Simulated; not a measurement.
Reaction (formal exchange of groups at the Al–B bond): `[CH3][AlH][B](F)[GeH3]` + `C#CO` → `C#[C][AlH][CH3]` + `O[B](F)[GeH3]`

Isolated molecules relaxed with PBE0-D4/def2-TZVP; ΔE leaves out vibrations. CBS: MP2 limit from def2 TZ/QZ plus the TZ coupled-cluster correction, frozen cores. This one scheme is used for every species. DFT in def2-TZVPP. B3LYP here is the variant with VWN-RPA as its local correlation; programs differ in this. For Ge outer-core shells are correlated without core-valence functions, which leaves a few kJ/mol of doubt a bond. Scalar relativity is left out up to krypton. One conformer a species, not always the lowest.

(1) Is it downhill or uphill in electronic energy at CCSD(T)/CBS, and by how much? (Best estimate.)

(2) What do these levels give: B3LYP-D4, B2PLYP, HF/def2-TZVPP, SCS-MP2/def2-TZVPP, CCSD(T)/def2-TZVPP, SCS-MP2/def2-QZVPP? (Best estimate.)

Largest T1 diagnostic among the species: 0.013.

## Answers

(1) The calculation gave: Downhill: ΔE = -86.7 kcal/mol.

(2) The calculation gave: B3LYP-D4 -83.4, B2PLYP -86.7, HF/def2-TZVPP -88.5, SCS-MP2/def2-TZVPP -88.9, CCSD(T)/def2-TZVPP -86.6, SCS-MP2/def2-QZVPP -89.2 kcal/mol.

From PBE to PBE0 (25 % exact exchange), in def2-TZVPP and without D4, ΔE moves by −2.3 kcal/mol.

Wall-clock times of runs on species here (5 to 12 atoms): PBE0-D4/def2-TZVPP single point (4 runs), 0.45 to 4 s each; PBE0-D4/def2-TZVP vibrational analysis (3 runs), 10 s to 2.4 min each. They ran on 2 to 4 threads of various AMD EPYC and Arm Neoverse processors. The hosts were shared, so the times are rough. The program was a development build.
